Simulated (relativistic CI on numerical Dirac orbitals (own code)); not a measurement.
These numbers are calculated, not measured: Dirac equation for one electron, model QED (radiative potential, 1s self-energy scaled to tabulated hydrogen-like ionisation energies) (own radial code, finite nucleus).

Configurations in the expansion: 1s, 2s, 2p, 3s, 3p, 3d, 4s, 4p, 4d, 4f, 5s, 5p, 5d, 5f, 5g, 6s, 6p, 6d. Levels of other configurations are missing.

Outline of the computed level scheme of Pa XCI. Lowest level of each configuration: 1s ²S1/2 at 0 eV; 2p ²P°1/2 at 95201 eV; 2s ²S1/2 at 95269 eV; 3p ²P°1/2 at 114211 eV; 3s ²S1/2 at 114231 eV; 3d ²D3/2 at 115499 eV; 4p ²P°1/2 at 120671 eV; 4s ²S1/2 at 120679 eV; 4d ²D3/2 at 121208 eV.

Some strong electric-dipole decays among the lowest 14 levels: 2p ²P°1/2 → 1s ²S1/2 (4.5e+16 s⁻¹); 2p ²P°3/2 → 1s ²S1/2 (3.8e+16 s⁻¹); 3p ²P°3/2 → 1s ²S1/2 (1.1e+16 s⁻¹); 3p ²P°1/2 → 1s ²S1/2 (1.0e+16 s⁻¹); 4p ²P°3/2 → 1s ²S1/2 (4.4e+15 s⁻¹); 3d ²D3/2 → 2p ²P°1/2 (4.4e+15 s⁻¹); 3d ²D5/2 → 2p ²P°3/2 (4.3e+15 s⁻¹); 4p ²P°1/2 → 1s ²S1/2 (3.8e+15 s⁻¹).

A run of the calculation behind this took 0.85 s on one thread (processor not recorded).
